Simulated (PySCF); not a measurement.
Species: cis-PdCl2(CNMe)2, C₄H₆Cl₂N₂Pd (singlet state).
Bonds: Pd1–Cl2, Pd1–Cl3, Pd1–C4, Pd1–C10, C4–N5, N5–C6, C10–N11, N11–C12. Hydrogens: H7, H8, H9 on C6; H13, H14, H15 on C12.

Method: PBE0-D3(BJ)/def2-SVP geometry optimisation, gas phase, def2 core potentials past Kr in PySCF.

Q: How far are the bound atoms from Pd1?

A: 4 atoms: C10 1.923 Å, C4 1.924 Å, Cl2 2.314 Å, Cl3 2.314 Å. The nearest atom not counted as bound is N11, at 3.08 Å (others tie with it).

Q: List the angles at Pd1.

A: 
```json
{"angle": "Cl3–Pd1–C10", "degrees": "177.7", "distance of the outer atoms (Å)": "4.24"}
{"angle": "Cl2–Pd1–C4", "degrees": "177.4", "distance of the outer atoms (Å)": "4.24"}
{"angle": "C4–Pd1–C10", "degrees": "100.0", "distance of the outer atoms (Å)": "2.95"}
{"angle": "Cl2–Pd1–Cl3", "degrees": "95.1", "distance of the outer atoms (Å)": "3.42"}
{"angle": "Cl2–Pd1–C10", "degrees": "82.6", "distance of the outer atoms (Å)": "2.81"}
{"angle": "Cl3–Pd1–C4", "degrees": "82.3", "distance of the outer atoms (Å)": "2.81"}
```

Q: What is the shape at Pd1?

A: Square planar: angles from 82.3° to 177.7°; τ4 = (360° − α − β)/141° = 0.03 with α and β the two widest (0 for a square, 1 for a tetrahedron).

Q: What are the other bond lengths?

A: C4–N5, C10–N11 1.163 Å; N5–C6, N11–C12 1.406 Å. (A selection.)

Q: Give some angles away from the centre.

A: Pd1–C4–N5 175.9°, C4–N5–C6 172.8°.

Q: What are the rotational constants (commonest isotopes, rigid rotor)?

A: A = 980.1, B = 604.5, C = 375.7 MHz: an asymmetric top.

Point group: near C2v, missed by 0.19 Å at most; the miss may be what the optimiser left on a soft mode (Cs holds within 0.08 Å). Charge 0, singlet. PBE0-D3(BJ)/def2-SVP frequencies: not computed here.

Timing: the PBE0-D3(BJ)/def2-SVP geometry optimisation behind this (15 atoms in its input) needed 2.9 min on one thread of Intel Xeon Platinum 8488C, with a peak memory of 0.81 GiB. The host was shared, so the time is rough.
